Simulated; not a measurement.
A geometry optimisation was started from the structure below. C2H6Ge2 (intended: SMILES [GeH3][GeH]1[CH]=[CH]1), bond C3-H9 stretched by 0.9 A.

```xyz
10

Ge     1.8119    -0.1667    -0.0553
Ge    -0.3360     0.8870    -0.0062
C     -1.7004    -0.1148    -0.6610
C     -1.5041    -0.2629     0.7732
H      1.7638    -1.3840    -1.0135
H      2.1814    -0.6461     1.3716
H      2.8733     0.8466    -0.5546
H     -0.5390     2.2400     0.7221
H     -2.7299    -0.6559    -2.2687
H     -1.8209    -0.7432     1.6922
```
Charge 0, spin multiplicity 1.

Level of theory: PBE0/def2-TZVP, restricted.

After 20 energy evaluations the energy has fallen by 109.5 kcal/mol and the intended bonds are there. Against the start: Newly counted as bonds: C3–H9 (1.98 → 1.08 Å). The end point (Cs): minimum.

Final geometry:
Bond lengths (Å): Ge1–Ge2 2.412, Ge1–H5 1.536, Ge1–H6 1.538, Ge1–H7 1.538, Ge2–C3 1.923, Ge2–C4 1.923, Ge2–H8 1.538, C3–C4 1.316, C3–H9 1.084, C4–H10 1.084; angles (°): Ge2–Ge1–H5 108.5, Ge2–Ge1–H6 110.8, Ge2–Ge1–H7 110.8, H5–Ge1–H6 109.3, H5–Ge1–H7 109.3, H6–Ge1–H7 108.2, Ge1–Ge2–C3 120.3, Ge1–Ge2–C4 120.3, Ge1–Ge2–H8 118.2, C3–Ge2–C4 40.0, C3–Ge2–H8 117.4, C4–Ge2–H8 117.4, Ge2–C3–C4 70.0, Ge2–C3–H9 152.1, C4–C3–H9 137.9, Ge2–C4–C3 70.0, Ge2–C4–H10 152.1, C3–C4–H10 137.9.

Another start of this set ends 11.6 kcal/mol lower at this level (bonds 1 C–C, 1 C–Ge, 3 C–H, 1 Ge–Ge, 4 Ge–H; C1). Bonds are judged by distance (1.2 times the sum of covalent radii, 1.32 for bridging hydrogen, 1.5 where pieces are held stiffly; atoms across a flat four-ring of two O, N, S or halogen bridges, and doubly bridged s-block atoms, are not joined).
